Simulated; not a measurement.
Results of a calculation; reference values are marked as such.
Cd V, configuration [Kr] 4d8.

Level of theory: Dirac Kohn-Sham, PBE, spin-unpolarised, spherical densities, finite nucleus; open shells fill j = l - 1/2 first; Fermi nuclear charge, rms radius 4.6087 fm (a radial shooting solver on a logarithmic mesh with Libxc functionals).

Energy parts (eV):
| part | energy |
|---|---|
| total | -152154.630 |
| kinetic | 159554.273 |
| electron-nucleus | -366785.640 |
| Hartree | 59238.884 |
| exchange-correlation | -4162.147 |

Orbitals (lengths in bohr, moments of r in powers of bohr):
| orbital | occ. | eigenvalue (eV) | <r^4> | small-component weight |
|---|---|---|---|---|
| 1s1/2 | 2 | -26563.36 | 4.065e-06 | 3.10e-02 |
| 2s1/2 | 2 | -3989.773 | 0.0007161 | 6.51e-03 |
| 2p1/2 | 2 | -3718.120 | 0.0004648 | 6.52e-03 |
| 2p3/2 | 4 | -3525.661 | 0.0005392 | 6.25e-03 |
| 3s1/2 | 2 | -788.3195 | 0.03297 | 1.85e-03 |
| 3p1/2 | 2 | -679.4617 | 0.03242 | 1.79e-03 |
| 3p3/2 | 4 | -645.0718 | 0.03647 | 1.72e-03 |
| 3d3/2 | 4 | -452.4877 | 0.03234 | 1.60e-03 |
| 3d5/2 | 6 | -445.4972 | 0.03357 | 1.58e-03 |
| 4s1/2 | 2 | -159.3309 | 1.094 | 4.86e-04 |
| 4p1/2 | 2 | -124.0514 | 1.462 | 4.31e-04 |
| 4p3/2 | 4 | -118.0346 | 1.648 | 4.10e-04 |
| 4d3/2 | 4 | -62.9553 | 4.082 | 2.84e-04 |
| 4d5/2 | 4 | -62.1249 | 4.249 | 2.79e-04 |

The highest occupied level is 4d5/2 at -62.125 eV. For comparison, the ionisation energy in NIST's Atomic Spectra Database is 68 eV (theoretical). In exact Kohn-Sham theory the highest level is minus the ionisation energy, but local and semilocal functionals leave it too shallow, through self-interaction and a potential that decays too fast; potentials with the right tail come closer.

Beside tabulated values, note that spin-unpolarised runs miss the spin-polarisation part of the exchange energy of open shells.

Cost: the calculation behind this took 0.1 s of wall time on one thread (processor not recorded).
